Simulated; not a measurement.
Starting geometry of a relaxation: AlGaCl4, start arrangement: two intended bridges, folded.

```xyz
6

Al    -0.2470    -0.3237    -1.3397
Ga    -0.2470    -0.3237     1.3363
Cl    -0.2470    -0.3237    -3.5697
Cl    -0.2470    -0.3237     3.5763
Cl     1.7556    -0.3237    -0.0017
Cl    -0.7676     1.6187    -0.0017
```
Charge 0, spin multiplicity 1.

Q: What does the optimisation end at, by PBE-D3(BJ)/def2-TZVP, restricted?

A: After 22 energy evaluations the energy has fallen by 43.7 kcal/mol and the atoms rearrange to a network that is three-dimensional, 5 bonds (1 Al with 4 neighbours, 4 Cl with 1 neighbour, 1 Ga with 2 neighbours). Against the start: No longer counted as bonds: Ga2–Cl5 (2.41 → 3.63 Å), Ga2–Cl6 (2.42 → 3.63 Å). Newly counted as bonds: Al1–Ga2 (2.68 → 2.68 Å). The end point (C3v): very flat minimum (lowest mode 15 cm⁻¹; its symmetry is not resolved).

Final geometry:
Bond lengths (Å): Al1–Ga2 2.676, Al1–Cl3 2.112, Al1–Cl5 2.112, Al1–Cl6 2.112, Ga2–Cl4 2.162; angles (°): Ga2–Al1–Cl3 97.9, Ga2–Al1–Cl5 97.8, Ga2–Al1–Cl6 97.8, Cl3–Al1–Cl5 118.2, Cl3–Al1–Cl6 118.2, Cl5–Al1–Cl6 118.2, Al1–Ga2–Cl4 180.0.

Bonds are judged by distance (1.2 times the sum of covalent radii, 1.32 for bridging hydrogen, 1.5 where pieces are held stiffly; atoms across a flat four-ring of two O, N, S or halogen bridges, and doubly bridged s-block atoms, are not joined).
